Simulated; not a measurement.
`O[SiH]([SiH3])[TeH]` and `O[SiH]([SiH3])[O][AlH2]` differ in one atom or group.

PBE0-D4/def2-TZVP geometries, multiplicity 1. Each molecule was computed in one conformer, which needn't be the lowest.

Elements past krypton have def2 core potentials.

```tsv
property	`O[SiH]([SiH3])[TeH]`
size of the dipole moment (B3LYP/def2-TZVPP) / D	1.02
HOMO energy (PBE0/def2-TZVPP) / eV	-6.68
LUMO energy (PBE/def2-TZVPP) / eV	-1.59
HOMO–LUMO gap (PBE0/def2-TZVPP) / eV	5.88
zero-point energy (PBE0-D4/def2-TZVP) / kJ/mol	144.5
HOMO–LUMO gap (ωB97M-V/def2-TZVPP) / eV	9.70
```

(1) Give the same properties after the change, and the shifts. (An estimate is asked.)

Answers

(1) The calculation gave: 
| property | `O[SiH]([SiH3])[O][AlH2]` | shift |
| --- | --- | --- |
| size of the dipole moment (B3LYP/def2-TZVPP) / D | 1.56 | 0.54 |
| HOMO energy (PBE0/def2-TZVPP) / eV | -7.68 | -1.00 |
| LUMO energy (PBE/def2-TZVPP) / eV | -1.99 | -0.40 |
| HOMO–LUMO gap (PBE0/def2-TZVPP) / eV | 6.47 | 0.59 |
| zero-point energy (PBE0-D4/def2-TZVP) / kJ/mol | 173.4 | 28.9 |
| HOMO–LUMO gap (ωB97M-V/def2-TZVPP) / eV | 10.13 | 0.43 |

With PBE0 the HOMO falls by 1.00 eV and the LUMO falls by 0.41 eV, so the gap widens by about 0.59 eV. PBE moves the HOMO by -0.82 eV and ωB97M-V by -1.02 eV. The zero-point energy changes by 28.9 kJ/mol with +6 modes. Dipoles are sizes alone; their direction can turn.

B3LYP here is the variant with VWN-RPA as its local correlation; programs differ in this.

Spin–orbit coupling is left out; it splits and shifts lone-pair levels of the heavy atoms by tenths of an eV.

Wall times of runs on species here (10 to 12 atoms): PBE0-D4/def2-TZVPP single point (2 runs), 1.9 to 4.4 s each; B97M-V/def2-TZVPP single point (2 runs), 4.3 to 13 s each; wB97M-V/def2-TZVPP single point (2 runs), 6 to 16 s each; PBE0-D4/def2-TZVP relaxation (2 runs), 24 to 55 s each; PBE0-D4/def2-TZVP vibrational analysis (2 runs), 83 s to 3.4 min each. They ran on 4 threads of Arm Neoverse V1 (where recorded). Some hosts were shared with other jobs. The program was a development build.
